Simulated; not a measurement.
The bromine ion Br11+, 24 electrons, occupied as [Ar] 3d6.

Calculated with a radial shooting solver on a logarithmic mesh with Libxc functionals: scalar-relativistic Kohn-Sham, SCAN, spin-polarised, spherical densities, finite nucleus; open shells are filled with parallel spins first; meta-GGA in the generalised Kohn-Sham scheme; Fermi nuclear charge, rms radius 4.1629 fm.

Energy parts (hartree):
part                       energy
total                 -2557.40164
kinetic                2614.31704
electron-nucleus      -5916.64388
Hartree                 828.79067
exchange-correlation    -83.86547

Orbitals (lengths in bohr, moments of r in powers of bohr; r(90%) holds 90 % of the orbital's charge):
\begin{tabular}{lrrrrr}
orbital & occ. & eigenvalue (hartree) & <r^4> & r(90%) & <1/r> \\ \hline
1s up & 1 & -501.2978 & 0.00001565 & 0.0765 & 35.65 \\
1s down & 1 & -501.2947 & 0.00001565 & 0.0765 & 35.65 \\
2s up & 1 & -74.95632 & 0.003079 & 0.292 & 7.916 \\
2s down & 1 & -74.68874 & 0.003048 & 0.292 & 7.937 \\
2p up & 3 & -67.27404 & 0.002241 & 0.270 & 7.729 \\
2p down & 3 & -67.07483 & 0.002211 & 0.269 & 7.747 \\
3s up & 1 & -18.66655 & 0.1504 & 0.772 & 2.740 \\
3s down & 1 & -18.29773 & 0.1546 & 0.777 & 2.714 \\
3p up & 3 & -16.17600 & 0.1646 & 0.791 & 2.611 \\
3p down & 3 & -15.79891 & 0.1705 & 0.798 & 2.584 \\
3d up & 5 & -12.17374 & 0.1718 & 0.802 & 2.408 \\
3d down & 1 & -11.74698 & 0.1838 & 0.815 & 2.383 \\
\end{tabular}

The highest occupied level is 3d down at -319.65 eV. Summed over all electrons, <r^2> = 4.707 bohr^2, which gives a Langevin (diamagnetic) susceptibility term of -3.73 x 10^-6 cm^3/mol. The density falls to 0.001 e/bohr^3 at r = 1.59 bohr. Spin moment in Bohr magnetons: 4. For comparison, the ionisation energy in NIST's Atomic Spectra Database is 338 eV (theoretical). In exact Kohn-Sham theory the highest level is minus the ionisation energy, but local and semilocal functionals leave it too shallow, through self-interaction and a potential that decays too fast; potentials with the right tail come closer. The electron density at the nucleus is 4.496e+04 e/bohr^3 (large components only).

Run time: the run behind this took 0.17 s of wall time on one thread (processor not recorded).
